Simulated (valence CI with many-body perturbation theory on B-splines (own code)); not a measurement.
Th¹⁷⁺: what the settings do

Computed by relativistic CI+MBPT: five valence electrons over a frozen Dirac-Fock core [Xe] 4f14, radial functions for each j: 6 s, 6 p, 5 d, 5 f, 1 g, with the one-electron correlation potential Σ1, the two-electron term Σ2, the three-electron term Σ3, Breit, model QED; selected CI, second order for the rest (own B-spline code, finite nucleus).

No measured levels were compared; by estimate terms of the open shell hold to 2 to 4 % of their energy, and close levels can change places. Only levels of the ground parity were solved; by the run's estimate the other parity begins above the list, which can be wrong where configurations are misplaced.

The reference run has the lowest level (5d3/2^4 5d5/2) J=5/2 and an ionisation energy of 389.473 eV. Its largest variational space holds 9998 state functions.

Levels are named by their leading jj configuration (3d3/2^4 stands for four electrons in 3d with j = 3/2), which in mixed levels can hold well under half, so a name can repeat and another be missing. Letters in brackets count levels of one name in rising energy.

Changed runs:
A. core polarisation of operators on → off
B. QED terms on → off
C. QED terms on → off; scale of Σ1 1 → 0
D. start configuration 5d5 → 5d6 (bad on purpose)

Excitation energies of the reference run in cm⁻¹, and shifts in cm⁻¹:

```tsv
Level	Reference	A	B	C
(5d3/2^3 5d5/2^2) J=5/2 [a]	45778	0	-151	-1171
(5d3/2^3 5d5/2^2) J=7/2 [a]	65831	0	-151	-1192
(5d3/2^3 5d5/2^2) J=3/2 [a]	67856	0	-152	-1196
(5d3/2^3 5d5/2^2) J=11/2	70449	0	-153	-1217
(5d3/2^3 5d5/2^2) J=9/2	76075	0	-159	-1263
(5d3/2^3 5d5/2^2) J=5/2 [b]	79605	0	-169	-1339
(5d3/2^3 5d5/2^2) J=1/2	83113	0	-173	-1365
(5d3/2^3 5d5/2^2) J=7/2 [b]	88619	0	-156	-1249
(5d3/2^3 5d5/2^2) J=3/2 [b]	109949	0	-188	-1488
(5d3/2^2 5d5/2^3) J=5/2 [a]	112046	0	-297	-2316
(5d3/2^2 5d5/2^3) J=7/2 [a]	123328	0	-315	-2475
(5d3/2^2 5d5/2^3) J=11/2	126663	0	-316	-2489
Ionisation energy (eV)	389.473	0	-0.022	-1.945
```

No effect on these energies: A.

Run D: It gave no result: the electrons of core and valence do not add up to the charge. The program said: "core and valence hold 74 electrons, the ion has 73".

Timing: 4 of the runs behind this took 2.6 to 2.9 min of wall time each, on one thread of Arm Neoverse N1. The hosts were shared, so the times are rough.
